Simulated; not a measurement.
Two isomers of C5H8O2: A = `C=CCOC(C)=O`, B = `C/C=C/C(=O)OC`.

Computed with an electronic-structure code on PBE0-D4/def2-TZVP structures; ΔE is electronic, products minus reactants. CCSD(T)/CBS adds triple-zeta CCSD(T) − MP2 to the extrapolated MP2 energy (def2 sets, frozen cores). DFT in def2-TZVPP. B3LYP here is the variant with VWN-RPA as its local correlation; programs differ in this. Each species was taken in one conformer, which may not be the lowest.

(1) Which is lower in electronic energy at CCSD(T)/CBS, and by how much? (Best estimate.)

(2) Give E(B) − E(A) in kJ/mol with B3LYP, B3LYP-D4, CCSD/def2-TZVPP, HF/def2-TZVPP, ωB97M-V, r2SCAN-D4, MP2/def2-TZVPP. (An estimate is asked.)

Largest T1 diagnostic: 0.014.

Results:

(1) Computed: B, by 9.1 kJ/mol.

(2) Computed: B3LYP -15.9, B3LYP-D4 -14.6, CCSD/def2-TZVPP -8.9, HF/def2-TZVPP -11.3, ωB97M-V -10.5, r2SCAN-D4 -16.8, MP2/def2-TZVPP -11.6. None reverses the order clearly.

Wall times of runs on species here (15 atoms): r2SCAN-D4/def2-TZVPP single point (2 runs), 2.9 to 4.5 s each; PBE0-D4/def2-TZVP vibrational analysis, 4.3 min. They ran on one NVIDIA H100 GPU, with 2 threads of AMD EPYC 7R13. The hosts and some GPUs were shared, and the program was a development build.
